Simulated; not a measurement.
**Molecular dynamics of Cu$_{20}$SiH$_{3}$**

Input:

```yaml
crystal:
  lattice:
    - [7.22, 0.0, 0.0]
    - [0.0, 5.105311, 0.0]
    - [0.0, 0.0, 19.105311]
  atoms:
    - { symbol: Cu, position: [0.0, 0.0, 0.0523415] }
    - { symbol: Cu, position: [0.5, 0.0, 0.0523415] }
    - { symbol: Cu, position: [0.0, 0.5, 0.0523415] }
    - { symbol: Cu, position: [0.5, 0.5, 0.0523415] }
    - { symbol: Cu, position: [0.25, 0.25, 0.1191463] }
    - { symbol: Cu, position: [0.75, 0.25, 0.1191463] }
    - { symbol: Cu, position: [0.25, 0.75, 0.1191463] }
    - { symbol: Cu, position: [0.75, 0.75, 0.1191463] }
    - { symbol: Cu, position: [0.0, 0.0, 0.1859512] }
    - { symbol: Cu, position: [0.5, 0.0, 0.1859512] }
    - { symbol: Cu, position: [0.0, 0.5, 0.1859512] }
    - { symbol: Cu, position: [0.5, 0.5, 0.1859512] }
    - { symbol: Cu, position: [0.25, 0.25, 0.2527561] }
    - { symbol: Cu, position: [0.75, 0.25, 0.2527561] }
    - { symbol: Cu, position: [0.25, 0.75, 0.2527561] }
    - { symbol: Cu, position: [0.75, 0.75, 0.2527561] }
    - { symbol: Cu, position: [0.0, 0.0, 0.3195609] }
    - { symbol: Cu, position: [0.5, 0.0, 0.3195609] }
    - { symbol: Cu, position: [0.0, 0.5, 0.3195609] }
    - { symbol: Cu, position: [0.5, 0.5, 0.3195609] }
    - { symbol: Si, position: [0.0050073, 0.7906457, 0.5518405] }
    - { symbol: H, position: [0.2052955, 0.8523544, 0.5634604] }
    - { symbol: H, position: [-0.1329243, 1.0050861, 0.5634604] }
    - { symbol: H, position: [-0.0573492, 0.5144967, 0.5634604] }
basis:
  ecutwfc: 420.0
kpoints:
  mp_grid: { grid: [2, 3, 1] }
hamiltonian:
  xc: pbe
  pseudopotentials: { kind: paw, paw: { folder: soft_1 } }
scf:
  occupations: { method: fermi_dirac, width: 0.1 }
  lower_state_search: "off"
md:
  timestep: 0.75
  n_steps: 160
  ensemble: nve
  initial_velocities: zero
  seed: 810697
  initial_site_velocities:
    - { site: 20, velocity: [0.010125, 0.0, -0.012067] }
    - { site: 21, velocity: [0.010125, 0.0, -0.012067] }
    - { site: 22, velocity: [0.010125, 0.0, -0.012067] }
    - { site: 23, velocity: [0.010125, 0.0, -0.012067] }
  constraints: [{ sites: [0, 1, 2, 3, 4, 5, 6, 7] }]
```

Run as:

```bash
$ dft run input.yaml --threads 4 --pin off --max-ram 10240MiB --backend cpu --events-out ev --progress --plain --runs-dir out
```

It starts from an unrelaxed structure (largest force component 0.74 eV/Å).

Output, in part (step lines):

```
md step     0: t =     0.00 fs  T =   193.4 K  F+E_penalty+E_count = -133177.78513948 eV  E_kin = 0.400010 eV  conserved = -133177.38512959 eV  (21 SCF iters)
md step     1: t =     0.75 fs  T =   194.9 K  F+E_penalty+E_count = -133177.78823131 eV  E_kin = 0.403094 eV  conserved = -133177.38513739 eV  (9 SCF iters)
md step     2: t =     1.50 fs  T =   197.1 K  F+E_penalty+E_count = -133177.79274645 eV  E_kin = 0.407587 eV  conserved = -133177.38515910 eV  (9 SCF iters)
md step     3: t =     2.25 fs  T =   199.8 K  F+E_penalty+E_count = -133177.79833892 eV  E_kin = 0.413152 eV  conserved = -133177.38518716 eV  (9 SCF iters)
md step     4: t =     3.00 fs  T =   202.8 K  F+E_penalty+E_count = -133177.80456248 eV  E_kin = 0.419351 eV  conserved = -133177.38521144 eV  (9 SCF iters)
md step     5: t =     3.75 fs  T =   205.9 K  F+E_penalty+E_count = -133177.81103004 eV  E_kin = 0.425807 eV  conserved = -133177.38522307 eV  (5 SCF iters)
md step     6: t =     4.50 fs  T =   209.0 K  F+E_penalty+E_count = -133177.81755906 eV  E_kin = 0.432342 eV  conserved = -133177.38521710 eV  (4 SCF iters)
md step     7: t =     5.25 fs  T =   212.3 K  F+E_penalty+E_count = -133177.82424727 eV  E_kin = 0.439052 eV  conserved = -133177.38519486 eV  (3 SCF iters)
[... lines left out ...]
md step   160: t =   120.00 fs  T =   919.8 K  F+E_penalty+E_count = -133179.28737633 eV  E_kin = 1.902192 eV  conserved = -133177.38518458 eV  (9 SCF iters)
```

The steps, from the saved trajectory:

```json
{"time (fs)": "0", "T (K)": "193", "potential energy less start (eV)": "0.000", "conserved less start (meV/atom)": "0.00"}
{"time (fs)": "3.75", "T (K)": "206", "potential energy less start (eV)": "-0.026", "conserved less start (meV/atom)": "0.00"}
{"time (fs)": "7.5", "T (K)": "224", "potential energy less start (eV)": "-0.064", "conserved less start (meV/atom)": "0.00"}
{"time (fs)": "11.25", "T (K)": "253", "potential energy less start (eV)": "-0.124", "conserved less start (meV/atom)": "-0.01"}
{"time (fs)": "15", "T (K)": "273", "potential energy less start (eV)": "-0.166", "conserved less start (meV/atom)": "-0.01"}
{"time (fs)": "18.75", "T (K)": "283", "potential energy less start (eV)": "-0.186", "conserved less start (meV/atom)": "-0.01"}
{"time (fs)": "22.5", "T (K)": "274", "potential energy less start (eV)": "-0.167", "conserved less start (meV/atom)": "0.00"}
{"time (fs)": "26.25", "T (K)": "271", "potential energy less start (eV)": "-0.160", "conserved less start (meV/atom)": "0.00"}
{"time (fs)": "30", "T (K)": "292", "potential energy less start (eV)": "-0.205", "conserved less start (meV/atom)": "0.00"}
{"time (fs)": "33.75", "T (K)": "332", "potential energy less start (eV)": "-0.287", "conserved less start (meV/atom)": "-0.01"}
{"time (fs)": "37.5", "T (K)": "367", "potential energy less start (eV)": "-0.359", "conserved less start (meV/atom)": "-0.01"}
{"time (fs)": "41.25", "T (K)": "380", "potential energy less start (eV)": "-0.386", "conserved less start (meV/atom)": "-0.01"}
{"time (fs)": "45", "T (K)": "381", "potential energy less start (eV)": "-0.389", "conserved less start (meV/atom)": "0.00"}
{"time (fs)": "48.75", "T (K)": "386", "potential energy less start (eV)": "-0.398", "conserved less start (meV/atom)": "0.00"}
{"time (fs)": "52.5", "T (K)": "401", "potential energy less start (eV)": "-0.429", "conserved less start (meV/atom)": "0.00"}
{"time (fs)": "56.25", "T (K)": "430", "potential energy less start (eV)": "-0.489", "conserved less start (meV/atom)": "0.00"}
{"time (fs)": "60", "T (K)": "473", "potential energy less start (eV)": "-0.579", "conserved less start (meV/atom)": "0.00"}
{"time (fs)": "63.75", "T (K)": "524", "potential energy less start (eV)": "-0.684", "conserved less start (meV/atom)": "0.00"}
{"time (fs)": "67.5", "T (K)": "571", "potential energy less start (eV)": "-0.782", "conserved less start (meV/atom)": "-0.01"}
{"time (fs)": "71.25", "T (K)": "597", "potential energy less start (eV)": "-0.835", "conserved less start (meV/atom)": "-0.01"}
{"time (fs)": "75", "T (K)": "616", "potential energy less start (eV)": "-0.875", "conserved less start (meV/atom)": "0.00"}
{"time (fs)": "78.75", "T (K)": "658", "potential energy less start (eV)": "-0.961", "conserved less start (meV/atom)": "0.00"}
{"time (fs)": "82.5", "T (K)": "738", "potential energy less start (eV)": "-1.126", "conserved less start (meV/atom)": "0.00"}
{"time (fs)": "86.25", "T (K)": "830", "potential energy less start (eV)": "-1.316", "conserved less start (meV/atom)": "-0.01"}
{"time (fs)": "90", "T (K)": "906", "potential energy less start (eV)": "-1.474", "conserved less start (meV/atom)": "-0.01"}
{"time (fs)": "93.75", "T (K)": "960", "potential energy less start (eV)": "-1.586", "conserved less start (meV/atom)": "0.00"}
{"time (fs)": "97.5", "T (K)": "1015", "potential energy less start (eV)": "-1.700", "conserved less start (meV/atom)": "0.00"}
{"time (fs)": "101.25", "T (K)": "1080", "potential energy less start (eV)": "-1.834", "conserved less start (meV/atom)": "0.00"}
{"time (fs)": "105", "T (K)": "1158", "potential energy less start (eV)": "-1.995", "conserved less start (meV/atom)": "-0.01"}
{"time (fs)": "108.75", "T (K)": "1208", "potential energy less start (eV)": "-2.099", "conserved less start (meV/atom)": "-0.02"}
{"time (fs)": "112.5", "T (K)": "1192", "potential energy less start (eV)": "-2.066", "conserved less start (meV/atom)": "-0.03"}
{"time (fs)": "116.25", "T (K)": "1081", "potential energy less start (eV)": "-1.837", "conserved less start (meV/atom)": "-0.03"}
{"time (fs)": "120", "T (K)": "920", "potential energy less start (eV)": "-1.502", "conserved less start (meV/atom)": "0.00"}
```

The run went to its last step. The conserved energy stayed within 0.035 meV per atom of its start (net change -0.0023 meV per atom), so the integration is sound. A run of 0.12 ps of so small a system gives no equilibrium averages. Limits of this set-up: coarse k mesh, thin slab, slab without dipole correction, odd electron count without spin, a typed lattice constant that wasn't relaxed here.

Mean squared displacements from the first frame to the last: Cu 0.01 Å², Si 8.96 Å², H 7.30 Å².

Last frame:

```xyz
24
Lattice="7.2200 0.0000 0.0000 0.0000 5.1053 0.0000 0.0000 0.0000 19.1053" Properties=species:S:1:pos:R:3
Cu 0.000 0.000 1.000
Cu 3.610 0.000 1.000
Cu 0.000 2.553 1.000
Cu 3.610 2.553 1.000
Cu 1.805 1.276 2.276
Cu 5.415 1.276 2.276
Cu 1.805 3.829 2.276
Cu 5.415 3.829 2.276
Cu -0.001 -0.004 3.615
Cu 3.611 0.004 3.565
Cu -0.001 2.555 3.611
Cu 3.611 2.549 3.560
Cu 1.760 1.277 4.953
Cu 5.483 1.273 4.971
Cu 1.799 3.829 4.949
Cu 5.428 3.832 4.961
Cu 0.038 -0.061 6.285
Cu 3.613 0.009 6.037
Cu 0.027 2.609 6.224
Cu 3.617 2.542 6.024
Si 1.030 4.066 7.719
H 2.515 4.258 8.011
H 0.556 4.838 8.934
H 0.890 2.690 8.355
```

Run time: 50 min on 4 threads of Arm Neoverse V1 (shared host), peak memory 2.9 GiB.
